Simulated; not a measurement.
## Nudged elastic band run: ClF₂HSi

The input (input.yaml):

```yaml
crystal:
  periodic: [false, false, false]
  atoms:
    - { symbol: Si, position_ang: [0.195763, 0.0, 0.256114] }
    - { symbol: H, position_ang: [-0.076989, 0.0, 1.699501] }
    - { symbol: Cl, position_ang: [2.195339, 0.0, -0.090669] }
    - { symbol: F, position_ang: [-0.442407, 1.284897, -0.426774] }
    - { symbol: F, position_ang: [-0.442407, -1.284897, -0.426774] }
basis:
  gaussian: { orbitals: "6-31G*" }
hamiltonian:
  xc: pbe0
  dispersion: d4
neb:
  order_check: false
  images: 5
  f_tol: 0.03
  max_iterations: 60
  final_atoms:
    - { symbol: Si, position_ang: [-1.03128033, 1.154e-05, -0.13301995] }
    - { symbol: H, position_ang: [1.72505153, -2.187e-05, 2.28555829] }
    - { symbol: Cl, position_ang: [2.01759296, 1.933e-05, 1.03458603] }
    - { symbol: F, position_ang: [-0.64101298, 1.239974, -1.08787568] }
    - { symbol: F, position_ang: [-0.64105218, -1.239983, -1.08785069] }
  initial_path:
    images:
      - { positions_ang: [[0.195763, 0.0, 0.256114], [-0.076989, 0.0, 1.699501], [2.195339, 0.0, -0.090669], [-0.442407, 1.284897, -0.426774], [-0.442407, -1.284897, -0.426774]] }
      - { positions_ang: [[0.13054722, 0.0, 0.17068798], [0.16925536, 0.0, 1.64040568], [2.21835976, 0.0, 0.12273152], [-0.54443167, 1.28906467, -0.46121359], [-0.54443167, -1.28906467, -0.46121359]] }
      - { positions_ang: [[0.06533145, 0.0, 0.08526197], [0.41549972, 0.0, 1.58131036], [2.24138053, 0.0, 0.33613204], [-0.64645635, 1.29323233, -0.49565318], [-0.64645635, -1.29323233, -0.49565318]] }
      - { positions_ang: [[0.00011567, 0.0, -0.00016405], [0.66174408, 0.0, 1.52221504], [2.26440129, 0.0, 0.54953255], [-0.74848102, 1.2974, -0.53009277], [-0.74848102, -1.2974, -0.53009277]] }
      - { positions_ang: [[-0.34368299, 3.85e-06, -0.04444935], [1.01617989, -7.29e-06, 1.77666279], [2.18213185, 6.44e-06, 0.71121704], [-0.71265834, 1.278258, -0.71602041], [-0.71267141, -1.278261, -0.71601208]] }
      - { positions_ang: [[-0.68748166, 7.7e-06, -0.08873465], [1.37061571, -1.458e-05, 2.03111054], [2.0998624, 1.289e-05, 0.87290154], [-0.67683566, 1.259116, -0.90194805], [-0.67686179, -1.259122, -0.90193138]] }
      - { positions_ang: [[-1.03128033, 1.154e-05, -0.13301995], [1.72505153, -2.187e-05, 2.28555829], [2.01759296, 1.933e-05, 1.03458603], [-0.64101298, 1.239974, -1.08787568], [-0.64105218, -1.239983, -1.08785069]] }
```

Command:

```bash
$ dft run input.yaml --threads 1 --pin off --max-ram 2048MiB --backend cpu --events-out ev --progress --plain --runs-dir out
```

Output, in part (warnings, iteration lines, the closing report on the highest movable image, with atoms numbered from 0):

```
NEB end point (image 0): max|allowed force component| = 8.458e-4 eV/Å (the criterion of neb.relax_end_points is 1.000e-2)
NEB end point (image 6): max|allowed force component| = 2.355e-3 eV/Å (the criterion of neb.relax_end_points is 1.000e-2)
NEB iter   1: max|band force component| = 7.815e0 eV/Å  barrier→ = 4.8340 eV  barrier← = 2.2228 eV  Δτ_max = 0.1934 Å  (174 SCF iters)
NEB iter   2: max|band force component| = 4.863e0 eV/Å  barrier→ = 3.6933 eV  barrier← = 1.0821 eV  Δτ_max = 0.1989 Å  (148 SCF iters)
NEB iter   3: max|band force component| = 2.676e0 eV/Å  barrier→ = 3.4370 eV  barrier← = 0.8257 eV  Δτ_max = 0.1923 Å  (145 SCF iters)
NEB iter   4: max|band force component| = 1.253e0 eV/Å  barrier→ = 3.4571 eV  barrier← = 0.8459 eV  Δτ_max = 0.1864 Å  (143 SCF iters)
NEB iter   5: max|band force component| = 5.529e0 eV/Å  barrier→ = 3.5940 eV  barrier← = 0.9828 eV  Δτ_max = 0.1044 Å  (148 SCF iters)
NEB iter   6: max|band force component| = 6.884e-1 eV/Å  barrier→ = 3.2176 eV  barrier← = 0.6064 eV  Δτ_max = 0.1925 Å  (139 SCF iters)
NEB iter   7: max|band force component| = 1.008e0 eV/Å  barrier→ = 3.4051 eV  barrier← = 0.7939 eV  Δτ_max = 0.1020 Å  (139 SCF iters)
NEB iter   8: max|band force component| = 6.422e-1 eV/Å  barrier→ = 3.3007 eV  barrier← = 0.6894 eV  Δτ_max = 0.0820 Å  (133 SCF iters)
NEB iter   9: max|band force component| = 9.500e-1 eV/Å  barrier→ = 3.1826 eV  barrier← = 0.5714 eV  CI = image 3  Δτ_max = 0.1261 Å  (131 SCF iters)
NEB iter  10: max|band force component| = 4.889e-1 eV/Å  barrier→ = 3.3529 eV  barrier← = 0.7416 eV  CI = image 3  Δτ_max = 0.0695 Å  (139 SCF iters)
NEB iter  11: max|band force component| = 4.662e-1 eV/Å  barrier→ = 3.3486 eV  barrier← = 0.7373 eV  CI = image 3  Δτ_max = 0.0203 Å  (132 SCF iters)
NEB iter  12: max|band force component| = 2.316e-1 eV/Å  barrier→ = 3.3452 eV  barrier← = 0.7340 eV  CI = image 3  Δτ_max = 0.0099 Å  (124 SCF iters)
NEB iter  13: max|band force component| = 1.856e-1 eV/Å  barrier→ = 3.3424 eV  barrier← = 0.7311 eV  CI = image 3  Δτ_max = 0.0253 Å  (114 SCF iters)
NEB iter  14: max|band force component| = 1.030e-1 eV/Å  barrier→ = 3.3396 eV  barrier← = 0.7284 eV  CI = image 3  Δτ_max = 0.0278 Å  (121 SCF iters)
NEB iter  15: max|band force component| = 4.786e-2 eV/Å  barrier→ = 3.3387 eV  barrier← = 0.7275 eV  CI = image 3  Δτ_max = 0.0340 Å  (127 SCF iters)
NEB iter  16: max|band force component| = 4.167e-1 eV/Å  barrier→ = 3.3385 eV  barrier← = 0.7273 eV  CI = image 3  Δτ_max = 0.0174 Å  (115 SCF iters)
NEB iter  17: max|band force component| = 1.150e-1 eV/Å  barrier→ = 3.3384 eV  barrier← = 0.7272 eV  CI = image 3  Δτ_max = 0.0212 Å  (113 SCF iters)
NEB iter  18: max|band force component| = 3.548e-2 eV/Å  barrier→ = 3.3384 eV  barrier← = 0.7271 eV  CI = image 3  Δτ_max = 0.0079 Å  (102 SCF iters)
NEB iter  19: max|band force component| = 9.961e-3 eV/Å  barrier→ = 3.3384 eV  barrier← = 0.7271 eV  CI = image 3  Δτ_max = 0.0000 Å  (234 SCF iters)
Total energy: -25838.08638139 eV, -949.5321608322 hartree
Atom 0 at    -0.366164     0.000001     0.308772 Å, force    -0.001040    -0.000000     0.003221 eV/Å
Atom 1 at     0.831331    -0.000000     1.415859 Å, force    -0.000740     0.000000    -0.000304 eV/Å
Atom 2 at     2.167331    -0.000001     0.535348 Å, force     0.000769    -0.000000    -0.000689 eV/Å
Atom 3 at    -0.601601     1.271207    -0.624290 Å, force     0.000505     0.001226    -0.001113 eV/Å
Atom 4 at    -0.601598    -1.271206    -0.624290 Å, force     0.000505    -0.001226    -0.001113 eV/Å
Dipole moment:    -0.419483    -0.000000     0.265430 e Å
```

It converged. Neighbouring images differ by up to 1.7 eV, so the band resolves the path poorly. A vibrational analysis at the climbing image gives one clearly imaginary mode, 983i cm⁻¹: a first-order saddle point. The orbitals stay closed-shell, which can raise the energy where a bond breaks towards radicals; this wasn't checked here.

Final band (atoms are numbered from 1 in the order of the input):

```json
{"image": "0", "path coordinate (Å)": "0.00", "energy (kcal/mol)": "0.0", "Si1–H2 (Å)": "1.47", "Si1–Cl3 (Å)": "2.03", "H2–Cl3 (Å)": "2.89"}
{"image": "1", "path coordinate (Å)": "0.46", "energy (kcal/mol)": "10.1", "Si1–H2 (Å)": "1.45", "Si1–Cl3 (Å)": "2.05", "H2–Cl3 (Å)": "2.45"}
{"image": "2", "path coordinate (Å)": "0.92", "energy (kcal/mol)": "48.6", "Si1–H2 (Å)": "1.47", "Si1–Cl3 (Å)": "2.24", "H2–Cl3 (Å)": "1.99"}
{"image": "3", "path coordinate (Å)": "1.38", "energy (kcal/mol)": "77.0", "Si1–H2 (Å)": "1.63", "Si1–Cl3 (Å)": "2.54", "H2–Cl3 (Å)": "1.60"}
{"image": "4", "path coordinate (Å)": "1.97", "energy (kcal/mol)": "64.9", "Si1–H2 (Å)": "2.26", "Si1–Cl3 (Å)": "3.04", "H2–Cl3 (Å)": "1.31"}
{"image": "5", "path coordinate (Å)": "2.56", "energy (kcal/mol)": "61.3", "Si1–H2 (Å)": "2.95", "Si1–Cl3 (Å)": "3.20", "H2–Cl3 (Å)": "1.28"}
{"image": "6", "path coordinate (Å)": "3.15", "energy (kcal/mol)": "60.2", "Si1–H2 (Å)": "3.67", "Si1–Cl3 (Å)": "3.26", "H2–Cl3 (Å)": "1.28"}
```

Run time: 4.1 min on 1 thread of Arm Neoverse V1, with other jobs on the host, peak memory 0.13 GiB.
